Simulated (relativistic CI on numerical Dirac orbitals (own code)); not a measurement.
Am37+: q coefficients

Calculated at this level of theory: Dirac-Coulomb-Breit CI, separate exchange-only KLI orbitals for each configuration, derivatives by finite differences, unscaled Slater integrals, QED left out (own radial code, finite nucleus).

Configuration list (outside the closed core [Ar] 3d10 4s2): 4p⁶4d¹⁰4f¹², 4p⁶4d⁹4f¹³, 4p⁶4d¹⁰4f¹¹5s, 4p⁶4d⁸4f¹⁴, 4p⁶4d¹⁰4f¹⁰5s², 4p⁶4d¹⁰4f¹¹5p, 4p⁵4d¹⁰4f¹³, 4p⁶4d¹⁰4f¹¹5d. Levels of other configurations are missing.

With x = (α/α₀)² − 1 an excitation energy changes as ω = ω₀ + qx; K = 2q/ω₀ is the relative enhancement. Terms are leading LS components, so labels can repeat.

Lowest level 4p⁶4d¹⁰4f¹² ³H6.

| Level | ω₀ (cm⁻¹) | q (cm⁻¹) |
| --- | --- | --- |
| 4p⁶4d¹⁰4f¹² ³F4 | 13132 | -1731 |
| 4p⁶4d¹⁰4f¹² ¹D2 | 60867 | 3200 |
| 4p⁶4d¹⁰4f¹² ³H5 | 109115 | 104900 |
| 4p⁶4d¹⁰4f¹² ³F4 | 124754 | 105800 |
| 4p⁶4d¹⁰4f¹² ³F3 | 129217 | 106000 |
| 4p⁶4d¹⁰4f¹² ³P0 | 137730 | 11100 |
| 4p⁶4d¹⁰4f¹² ³P2 | 172560 | 107500 |
| 4p⁶4d¹⁰4f¹² ¹I6 | 186988 | 99340 |
| 4p⁶4d¹⁰4f¹² ³P1 | 202741 | 107000 |
| 4p⁶4d¹⁰4f¹² ³H4 | 231378 | 211500 |
| 4p⁶4d¹⁰4f¹² ¹D2 | 275962 | 206900 |
| 4p⁶4d¹⁰4f¹² ¹S0 | 381734 | 201600 |
| 4p⁶4d¹⁰4f¹¹5s ⁵I°8 | 1823223 | -1.76e+06 |
| 4p⁶4d¹⁰4f¹¹5s ³I°7 | 1841646 | -1.753e+06 |
| 4p⁶4d¹⁰4f¹¹5s ³G°5 | 1866720 | -1.762e+06 |
| 4p⁶4d¹⁰4f¹¹5s ³G°4 | 1876696 | -1.757e+06 |
| 4p⁶4d¹⁰4f¹¹5s ³H°6 | 1879644 | -1.757e+06 |
| 4p⁶4d¹⁰4f¹¹5s ³H°5 | 1890453 | -1.75e+06 |
| 4p⁶4d¹⁰4f¹¹5s ³P°2 | 1894232 | -1.759e+06 |
| 4p⁶4d¹⁰4f¹¹5s ³D°1 | 1899676 | -1.758e+06 |
| 4p⁶4d¹⁰4f¹¹5s ⁵I°7 | 1934433 | -1.654e+06 |
| 4p⁶4d¹⁰4f¹¹5s ³D°3 | 1935498 | -1.749e+06 |
| 4p⁶4d¹⁰4f¹¹5s ⁵I°6 | 1941319 | -1.65e+06 |

At this charge energies of transitions that change n are usually good to better than 1 %, and those within a shell (Δn = 0) to a few per cent. Terms inside the open d or f shell come out too wide with unscaled integrals, by 10 to 20 % near the neutral atom and by less at high charge.

(1) Which transition from the lowest level has the largest |K|?

Results:

(1) 4p⁶4d¹⁰4f¹¹5s ⁵I°8 at 1823223 cm⁻¹, K = -1.93.
